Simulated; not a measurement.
Species: neutral rhodium. Configuration: [Kr] 4d8 5s1. All-electron calculation, Dirac Kohn-Sham, PBE, spin-unpolarised, spherical densities, point nucleus; open shells fill j = l - 1/2 first. Program: a radial shooting solver on a logarithmic mesh with Libxc functionals.

Spin-orbit splittings of the eigenvalues, e(l+1/2) - e(l-1/2), with zeta = 2 splitting/(2l+1) and mean radii in bohr:

shell  occ.  splitting (eV)  zeta (eV)  <r> j=l-1/2  <r> j=l+1/2
2p        6           144.6      96.41       0.1203       0.1252
3p        6           24.88      16.59       0.3831       0.3938
3d       10           4.906      1.962       0.3683       0.3718
4p        6           3.894      2.596        1.061        1.092
4d        8          0.3910     0.1564        1.578        1.605

Run time: the run behind this took 0.15 s (wall time) on one thread (processor not recorded).
